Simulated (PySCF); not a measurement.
Ground-state electric properties of a mixed set of molecules.

All values: CAM-B3LYP/def2-SVPD (PySCF) at PBE0-D3(BJ)/def2-SVP geometries, gas phase, one conformer each. Core orbitals are frozen in the response; Δα² is half the sum of the squared differences of the principal polarisabilities.

Question: Rank by vertical ionisation energy (ΔSCF), lowest first.
A. `N#[C][Cu]<-[PH3]`
B. `[S](C)[AlH2-][S+](C)C`
C. `C#C[C@@H]1C[C@]12C[C@@H]2F`
D. `CC(C)OCC(F)(F)F`
E. `Cc1ccc(F)cc1`

Answer: B (8.42 eV), E (8.88 eV), C (9.48 eV), A (10.12 eV), D (10.25 eV).

Question: Rank by polarisability anisotropy Δα, lowest first.
A. `[CH3:1][CH:2]([CH3:3])[O:4][CH2:5][C:6]([F:7])([F:8])[F:9]` with C1–C2–O4–C5 -122°, C2–O4–C5–C6 -77°
B. `C#C[C@@H]1C[C@]12C[C@@H]2F`
C. Cu(PH3)(CN) (`N#[C][Cu]<-[PH3]`)
D. `Cc1ccc(F)cc1`
E. `[CH3:1][S:2][AlH2-:3][S+:4]([CH3:5])[CH3:6]` with C1–S2–Al3–S4 100°, S2–Al3–S4–C5 -49°
F. `[CH3:1][CH:2]([CH3:3])[O:4][B:5]1[O:6][CH2:7][CH2:8][O:9]1` with C1–C2–O4–B5 154°, C2–O4–B5–O6 -2°

Answer: A (2.09 Å³), E (2.35 Å³), F (3.78 Å³), B (4.38 Å³), C (5.66 Å³), D (6.79 Å³).

Question: Rank by dipole moment, lowest first.
A. `[CH3:1][CH:2]([CH3:3])[O:4][B:5]1[O:6][CH2:7][CH2:8][O:9]1` with C1–C2–O4–B5 154°, C2–O4–B5–O6 -2°
B. Cu(PH3)(CN), `N#[C][Cu]<-[PH3]`
C. `[CH3:1][S:2][AlH2-:3][S+:4]([CH3:5])[CH3:6]` with C1–S2–Al3–S4 100°, S2–Al3–S4–C5 -49°
D. `Cc1ccc(F)cc1`

Answer: D (1.97 D), A (2.18 D), C (4.37 D), B (10.49 D).

All values together:

| SMILES | formula | μ (D) | HOMO (eV) | LUMO (eV) | α (Å³) | Δα (Å³) | electrons | α per electron (Å³) | ΔSCF removal energy (eV) |
| --- | --- | --- | --- | --- | --- | --- | --- | --- | --- |
| N#[C][Cu]<-[PH3] | CH3CuNP | 10.49 | -9.24 | -0.42 | 9.32 | 5.66 | 60 | 0.155 | 10.12 |
| C[S][AlH2-][S+](C)C | C3H11AlS2 | 4.37 | -7.68 | 0.74 | 16.38 | 2.35 | 74 | 0.221 | 8.42 |
| CC(C)OCC(F)(F)F | C5H9F3O | 2.15 | -9.48 | 1.20 | 10.25 | 2.09 | 74 | 0.138 | 10.25 |
| Cc1ccc(F)cc1 | C7H7F | 1.97 | -8.14 | 0.52 | 11.93 | 6.79 | 58 | 0.206 | 8.88 |
| CC(C)OB1OCCO1 | C5H11BO3 | 2.18 | -9.39 | 0.87 | 12.11 | 3.78 | 70 | 0.173 | 10.23 |
| C#C[C@@H]1C[C@]12C[C@@H]2F | C7H7F | 1.97 | -8.68 | 1.27 | 11.58 | 4.38 | 58 | 0.200 | 9.48 |

Conformers: `[CH3:1][S:2][AlH2-:3][S+:4]([CH3:5])[CH3:6]` with C1–S2–Al3–S4 100°, S2–Al3–S4–C5 -49°; `[CH3:1][CH:2]([CH3:3])[O:4][CH2:5][C:6]([F:7])([F:8])[F:9]` with C1–C2–O4–C5 -122°, C2–O4–C5–C6 -77°; `[CH3:1][CH:2]([CH3:3])[O:4][B:5]1[O:6][CH2:7][CH2:8][O:9]1` with C1–C2–O4–B5 154°, C2–O4–B5–O6 -2°.

Q: By how much does the ΔSCF value exceed −ε(HOMO) over the species that have both?

A: By 0.74 to 0.88 eV, 0.79 eV on average, over 6 species.

Run times: 6 timed runs behind this (TDDFT CAM-B3LYP/def2-SVPD; inputs of 7 to 20 atoms) took 55 s to 10 min of wall time each (median 3 min), on one thread of Arm Neoverse V1 (where recorded). Some hosts were shared with other jobs, which can slow a run.
